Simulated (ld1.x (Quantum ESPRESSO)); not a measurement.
## Building the ultrasoft potential for lanthanum (LDA (PZ), scalar-relativistic).

- Element: La
- Generator: ld1.x (Quantum ESPRESSO) 7.5
- Type: ultrasoft
- Functional: LDA (PZ)
- Relativity: scalar-relativistic
- Frozen core: [Kr]
- Valence charge: 21
- Reference configuration: 4d10 4f0 5s2 5p6 5d1 6s2 6p0
- Partial waves: 5s (bound): rcut 2.45, rcutus 2.60 bohr; 6s (bound): rcut 2.45, rcutus 2.60 bohr; 5p (bound): rcut 2.35, rcutus 2.55 bohr; 6p (bound, empty): rcut 2.35, rcutus 2.55 bohr; 4d (bound): rcut 1.20, rcutus 1.30 bohr; 5d (bound): rcut 1.20, rcutus 1.30 bohr; 4f (bound, empty): rcut 1.25, rcutus 1.65 bohr; 4f channel at 0.3 Ry: rcut 1.25, rcutus 1.65 bohr
- Local potential: all-electron potential smoothed inside 1.90 bohr (lloc = -1)
- Core correction: Bessel-smoothed model core inside 0.70 bohr
- Augmentation charge: PSQ, radius 1.20 bohr

All-electron outer shells of the reference configuration (LDA (PZ), scalar-relativistic, ld1.x):

```
shell  level (eV)  outermost node (bohr)  outermost maximum (bohr)
   4s     -265.78                   0.34                      0.61
   4p     -199.60                   0.34                      0.63
   4d     -103.83                   0.32                      0.68
   5s      -39.06                   0.77                      1.41
   5p      -22.48                   0.83                      1.58
   4f       -4.58                      –                      0.75
   6s       -3.82                   1.86                      3.74
   5d       -3.21                   0.95                      2.24
   6p       -1.41                   2.20                      4.93
```

What the tests gave:

| Item | Value |
| --- | --- |
| Cutoffs needed | 110 Ry and 180 Ry (the cutoffs (Ry, on a coarse ladder) from which the occupation-weighted sum of valence levels, in a spherical-Bessel basis at the reference potential, stays within 10 and 1 mRy of its value at 400 Ry) |
| Ghost test | no extra level below or beside the all-electron valence levels (s, p, d, f tested) (spherical-Bessel basis up to 400 Ry, 20 bohr box) |
| Configuration tests | test run stopped at test 2 of 9 (negative rho) |
| Lowest eigenvalue of the overlap operator | 0.06 (p channel) |
| Density cutoff estimated by the generator | 379 Ry |

Generation and tests took about 2.2 s on one core of a shared server CPU.
